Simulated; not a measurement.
Geometry optimisation of trans-PdI2(PEt3)2 (C12H30I2P2Pd).

```yaml
crystal:
  periodic: [false, false, false]
  atoms:
    - {symbol: C, position_ang: [-1.163930, 3.210320, 0.733820]}
    - {symbol: C, position_ang: [-1.405720, 2.826560, 2.189620]}
    - {symbol: C, position_ang: [1.679140, 2.850950, 0.967490]}
    - {symbol: C, position_ang: [1.780870, 4.366340, 1.083220]}
    - {symbol: C, position_ang: [0.431230, 2.922940, -1.662640]}
    - {symbol: C, position_ang: [-0.411540, 2.127140, -2.657890]}
    - {symbol: C, position_ang: [1.092520, -2.845960, 1.173010]}
    - {symbol: C, position_ang: [0.770350, -1.964300, 2.381230]}
    - {symbol: C, position_ang: [-1.598400, -3.261260, 0.190830]}
    - {symbol: C, position_ang: [-1.440650, -4.745110, 0.496530]}
    - {symbol: C, position_ang: [0.540750, -3.125610, -1.739180]}
    - {symbol: C, position_ang: [-0.113010, -2.385440, -2.904250]}
    - {symbol: I, position_ang: [2.515660, -0.173630, -0.843520]}
    - {symbol: I, position_ang: [-2.583660, 0.054240, -0.218710]}
    - {symbol: P, position_ang: [0.218460, 2.221520, 0.027370]}
    - {symbol: P, position_ang: [-0.044220, -2.337800, -0.184800]}
    - {symbol: Pd, position_ang: [0.003190, -0.053600, -0.182430]}
    - {symbol: H, position_ang: [-0.920870, 4.271630, 0.634410]}
    - {symbol: H, position_ang: [-2.060140, 3.012110, 0.139770]}
    - {symbol: H, position_ang: [-0.590340, 3.163210, 2.827960]}
    - {symbol: H, position_ang: [-2.331620, 3.266670, 2.553160]}
    - {symbol: H, position_ang: [-1.489510, 1.741340, 2.287770]}
    - {symbol: H, position_ang: [2.569750, 2.466430, 0.462540]}
    - {symbol: H, position_ang: [1.648380, 2.391300, 1.963400]}
    - {symbol: H, position_ang: [1.723980, 4.836790, 0.103820]}
    - {symbol: H, position_ang: [0.999770, 4.779580, 1.716950]}
    - {symbol: H, position_ang: [2.740830, 4.627090, 1.525400]}
    - {symbol: H, position_ang: [0.144030, 3.978520, -1.667570]}
    - {symbol: H, position_ang: [1.492770, 2.841460, -1.921920]}
    - {symbol: H, position_ang: [-1.476310, 2.270100, -2.471710]}
    - {symbol: H, position_ang: [-0.196510, 2.431840, -3.680490]}
    - {symbol: H, position_ang: [-0.185810, 1.050200, -2.571580]}
    - {symbol: H, position_ang: [0.976120, -3.906030, 1.407650]}
    - {symbol: H, position_ang: [2.122320, -2.677880, 0.844640]}
    - {symbol: H, position_ang: [-0.222510, -2.189060, 2.774480]}
    - {symbol: H, position_ang: [1.497340, -2.106760, 3.178870]}
    - {symbol: H, position_ang: [0.792380, -0.893280, 2.091420]}
    - {symbol: H, position_ang: [-2.247700, -3.122530, -0.680580]}
    - {symbol: H, position_ang: [-2.089090, -2.761100, 1.031830]}
    - {symbol: H, position_ang: [-0.831240, -5.253650, -0.248090]}
    - {symbol: H, position_ang: [-0.994700, -4.905550, 1.475350]}
    - {symbol: H, position_ang: [-2.423270, -5.213240, 0.500290]}
    - {symbol: H, position_ang: [1.629000, -3.035400, -1.793150]}
    - {symbol: H, position_ang: [0.276580, -4.185790, -1.749120]}
    - {symbol: H, position_ang: [0.112650, -1.312450, -2.839020]}
    - {symbol: H, position_ang: [0.259510, -2.749000, -3.860120]}
    - {symbol: H, position_ang: [-1.196800, -2.503820, -2.886070]}
basis:
  gaussian: {orbitals: def2-SVP, fitting: {mean_field: def2-universal-jkfit}}
hamiltonian: {xc: pbe, dispersion: d4}
scf: {lower_state_search: "off"}
output: {orbitals: {seedname: orbitals}}
relax: {f_tol: 0.03, max_steps: 70}
```

```sh
$ dft run in.yaml --threads 4 --pin off --events-out ev --progress --plain --max-ram 66560MiB --backend cuda --devices 0, --max-vram 37GiB
```

Shortened log:

```
Functional definition: PBE
mean field -51155.90165265 eV, -1879.9447110192 hartree, gradient 5.6e-6 eV, S^2 0.000000; 0 other end points of the search recorded, 0 dependent functions left out
relax step   1: F+E_penalty+E_count = -51158.00453352 eV  Δ(F+E_penalty+E_count) = +0.000e0 eV  max|allowed force component| = 8.223e-1 eV/Å  Δτ_max = 0.0000 Å  (19 SCF iters, accepted)
mean field -51156.32183251 eV, -1879.9601523442 hartree, gradient 3.2e-6 eV, S^2 0.000000; 0 other end points of the search recorded, 0 dependent functions left out
relax step   2: F+E_penalty+E_count = -51158.36884176 eV  Δ(F+E_penalty+E_count) = -3.643e-1 eV  max|allowed force component| = 4.340e-1 eV/Å  Δτ_max = 0.1903 Å  (21 SCF iters, accepted)
mean field -51156.44069408 eV, -1879.9645204265 hartree, gradient 2.4e-6 eV, S^2 0.000000; 0 other end points of the search recorded, 0 dependent functions left out
relax step   3: F+E_penalty+E_count = -51158.47467089 eV  Δ(F+E_penalty+E_count) = -1.058e-1 eV  max|allowed force component| = 1.378e-1 eV/Å  Δτ_max = 0.1932 Å  (20 SCF iters, accepted)
mean field -51156.48890523 eV, -1879.9662921538 hartree, gradient 2.0e-6 eV, S^2 0.000000; 0 other end points of the search recorded, 0 dependent functions left out
relax step   4: F+E_penalty+E_count = -51158.50962351 eV  Δ(F+E_penalty+E_count) = -3.495e-2 eV  max|allowed force component| = 1.536e-1 eV/Å  Δτ_max = 0.1961 Å  (19 SCF iters, accepted)
mean field -51156.51811685 eV, -1879.9673656609 hartree, gradient 1.9e-6 eV, S^2 0.000000; 0 other end points of the search recorded, 0 dependent functions left out
relax step   5: F+E_penalty+E_count = -51158.52628859 eV  Δ(F+E_penalty+E_count) = -1.667e-2 eV  max|allowed force component| = 1.498e-1 eV/Å  Δτ_max = 0.1721 Å  (19 SCF iters, accepted)
mean field -51156.53153713 eV, -1879.9678588469 hartree, gradient 2.0e-6 eV, S^2 0.000000; 0 other end points of the search recorded, 0 dependent functions left out
relax step   6: F+E_penalty+E_count = -51158.53630865 eV  Δ(F+E_penalty+E_count) = -1.002e-2 eV  max|allowed force component| = 1.152e-1 eV/Å  Δτ_max = 0.1128 Å  (20 SCF iters, accepted)
mean field -51156.53835866 eV, -1879.9681095335 hartree, gradient 1.8e-6 eV, S^2 0.000000; 0 other end points of the search recorded, 0 dependent functions left out
relax step   7: F+E_penalty+E_count = -51158.54226432 eV  Δ(F+E_penalty+E_count) = -5.956e-3 eV  max|allowed force component| = 7.610e-2 eV/Å  Δτ_max = 0.0878 Å  (21 SCF iters, accepted)
mean field -51156.54136569 eV, -1879.9682200400 hartree, gradient 2.0e-6 eV, S^2 0.000000; 0 other end points of the search recorded, 0 dependent functions left out
relax step   8: F+E_penalty+E_count = -51158.54547642 eV  Δ(F+E_penalty+E_count) = -3.212e-3 eV  max|allowed force component| = 9.015e-2 eV/Å  Δτ_max = 0.0779 Å  (20 SCF iters, accepted)
mean field -51156.54390545 eV, -1879.9683133743 hartree, gradient 1.4e-6 eV, S^2 0.000000; 0 other end points of the search recorded, 0 dependent functions left out
relax step   9: F+E_penalty+E_count = -51158.54750874 eV  Δ(F+E_penalty+E_count) = -2.032e-3 eV  max|allowed force component| = 8.239e-2 eV/Å  Δτ_max = 0.0725 Å  (21 SCF iters, accepted)
mean field -51156.54539094 eV, -1879.9683679652 hartree, gradient 1.4e-6 eV, S^2 0.000000; 0 other end points of the search recorded, 0 dependent functions left out
relax step  10: F+E_penalty+E_count = -51158.54911583 eV  Δ(F+E_penalty+E_count) = -1.607e-3 eV  max|allowed force component| = 1.891e-2 eV/Å  Δτ_max = 0.0546 Å  (21 SCF iters, accepted)
mean field -51156.54547488 eV, -1879.9683710497 hartree, gradient 1.7e-6 eV, S^2 0.000000; 0 other end points of the search recorded, 0 dependent functions left out
relax step  11: F+E_penalty+E_count = -51158.54999198 eV  Δ(F+E_penalty+E_count) = -8.761e-4 eV  max|allowed force component| = 2.962e-2 eV/Å  Δτ_max = 0.0602 Å  (21 SCF iters, accepted)
mean field -51156.54585612 eV, -1879.9683850603 hartree, gradient 1.8e-6 eV, S^2 0.000000; 0 other end points of the search recorded, 0 dependent functions left out
relax step  12: F+E_penalty+E_count = -51158.55073848 eV  Δ(F+E_penalty+E_count) = -7.465e-4 eV  max|allowed force component| = 2.268e-2 eV/Å  Δτ_max = 0.0576 Å  (21 SCF iters, accepted)
mean field -51156.54571982 eV, -1879.9683800512 hartree, gradient 1.6e-6 eV, S^2 0.000000; 0 other end points of the search recorded, 0 dependent functions left out
relax step  13: F+E_penalty+E_count = -51158.55118461 eV  Δ(F+E_penalty+E_count) = -4.461e-4 eV  max|allowed force component| = 1.427e-2 eV/Å  Δτ_max = 0.0351 Å  (22 SCF iters, accepted)
Total energy: -51158.55125826 eV, -1880.0420822294 hartree
Atom 0 at    -1.262528     3.347926     0.517528 Å, force    -0.002690     0.002623    -0.000072 eV/Å
Atom 1 at    -1.595996     3.260096     2.007022 Å, force     0.001199    -0.001527    -0.001861 eV/Å
Atom 2 at     1.573229     2.987748     1.057517 Å, force     0.003270    -0.006486     0.001309 eV/Å
Atom 3 at     1.768632     4.504338     1.047152 Å, force    -0.000941     0.004225    -0.001711 eV/Å
Atom 4 at     0.563382     2.918343    -1.711739 Å, force    -0.005333     0.003598     0.001359 eV/Å
Atom 5 at    -0.431160     2.396171    -2.751285 Å, force     0.001682     0.002775     0.000639 eV/Å
Atom 6 at     1.258830    -3.109616     1.143454 Å, force    -0.011393     0.004656     0.008784 eV/Å
Atom 7 at     0.994649    -2.684752     2.589010 Å, force     0.007314    -0.002441    -0.013605 eV/Å
Atom 8 at    -1.541762    -3.280363     0.326808 Å, force    -0.006335    -0.005548     0.000856 eV/Å
Atom 9 at    -1.464016    -4.806885     0.367656 Å, force     0.009725     0.001976    -0.001855 eV/Å
Atom 10 at     0.561814    -3.039688    -1.699259 Å, force    -0.008621     0.001962    -0.000177 eV/Å
Atom 11 at    -0.297546    -2.506323    -2.846806 Å, force     0.004299    -0.002536     0.004738 eV/Å
Atom 12 at     2.648458    -0.129255    -0.556367 Å, force     0.001687     0.013202     0.000960 eV/Å
Atom 13 at    -2.611938     0.063752     0.190419 Å, force    -0.000375    -0.005229    -0.002886 eV/Å
Atom 14 at     0.196109     2.321470     0.004690 Å, force     0.008148    -0.002128    -0.001798 eV/Å
Atom 15 at     0.040013    -2.382451    -0.047926 Å, force     0.008833    -0.004679    -0.001095 eV/Å
Atom 16 at     0.032148    -0.028334    -0.000337 Å, force    -0.005272    -0.005404     0.004711 eV/Å
Atom 17 at    -1.045458     4.393663     0.209065 Å, force    -0.000336    -0.004443     0.001617 eV/Å
Atom 18 at    -2.119327     2.990611    -0.089348 Å, force     0.001343     0.002606     0.002255 eV/Å
Atom 19 at    -0.780356     3.658963     2.644172 Å, force    -0.003951    -0.002469    -0.003966 eV/Å
Atom 20 at    -2.510350     3.845676     2.233010 Å, force     0.005318    -0.003695    -0.002464 eV/Å
Atom 21 at    -1.791311     2.210324     2.305368 Å, force     0.000352     0.006711    -0.001980 eV/Å
Atom 22 at     2.482974     2.452663     0.715319 Å, force    -0.003519     0.003817     0.001800 eV/Å
Atom 23 at     1.374617     2.611033     2.083545 Å, force     0.000320     0.002724    -0.007342 eV/Å
Atom 24 at     1.982134     4.888595     0.029043 Å, force    -0.000988    -0.003629     0.007212 eV/Å
Atom 25 at     0.884932     5.050166     1.435805 Å, force     0.006250    -0.004591    -0.003229 eV/Å
Atom 26 at     2.631653     4.781882     1.686617 Å, force    -0.002894    -0.000869    -0.001750 eV/Å
Atom 27 at     0.590757     4.029180    -1.698196 Å, force     0.002797    -0.004669    -0.004480 eV/Å
Atom 28 at     1.589839     2.556425    -1.933337 Å, force    -0.008019     0.003061     0.002269 eV/Å
Atom 29 at    -1.467899     2.730355    -2.542988 Å, force     0.009044    -0.012160    -0.000131 eV/Å
Atom 30 at    -0.159195     2.753166    -3.765392 Å, force     0.000268     0.000974     0.008054 eV/Å
Atom 31 at    -0.439008     1.287090    -2.765886 Å, force    -0.001808     0.008917     0.002040 eV/Å
Atom 32 at     1.244515    -4.214435     1.027500 Å, force     0.001187     0.003734    -0.000158 eV/Å
Atom 33 at     2.252009    -2.749989     0.804048 Å, force    -0.004253     0.000474    -0.000810 eV/Å
Atom 34 at     0.003666    -3.027070     2.951798 Å, force     0.003753     0.003458     0.000985 eV/Å
Atom 35 at     1.763048    -3.105855     3.268666 Å, force    -0.006657     0.000106    -0.005124 eV/Å
Atom 36 at     1.024923    -1.579595     2.683284 Å, force    -0.000844    -0.006793    -0.000844 eV/Å
Atom 37 at    -2.274077    -2.925998    -0.427615 Å, force     0.007271    -0.003229     0.008765 eV/Å
Atom 38 at    -1.911452    -2.862632     1.286277 Å, force     0.004038    -0.003928    -0.010554 eV/Å
Atom 39 at    -1.104589    -5.237962    -0.589511 Å, force    -0.004258     0.007198     0.014269 eV/Å
Atom 40 at    -0.797156    -5.174261     1.174343 Å, force    -0.008697     0.005281    -0.011315 eV/Å
Atom 41 at    -2.470177    -5.233457     0.557808 Å, force     0.001800     0.001178     0.000643 eV/Å
Atom 42 at     1.617969    -2.719714    -1.818053 Å, force    -0.003857    -0.000585     0.001175 eV/Å
Atom 43 at     0.552006    -4.150023    -1.656060 Å, force     0.000482     0.003992    -0.000274 eV/Å
Atom 44 at    -0.254339    -1.398562    -2.885607 Å, force    -0.001068    -0.006875    -0.000832 eV/Å
Atom 45 at     0.060882    -2.898491    -3.820083 Å, force    -0.002087     0.001903     0.006423 eV/Å
Atom 46 at    -1.363521    -2.793898    -2.741139 Å, force     0.003818     0.002761    -0.000550 eV/Å
Dipole moment:     0.070768    -0.014187     0.065795 e Å
Checks for a lower state left out: stability, starts, cluster_reference, orbital_swaps, neighbouring_geometries, increment
```

It took 48 s on 4 threads of AMD EPYC 7R13 on a shared host and a share (37 GiB) of an NVIDIA H100 80GB HBM3, peak host memory 0.89 GiB.

In the def2 sets I, Pd take a core potential; there is no spin–orbit coupling. Single mean-field runs in def2-SVP are fitted with def2-universal-jkfit.
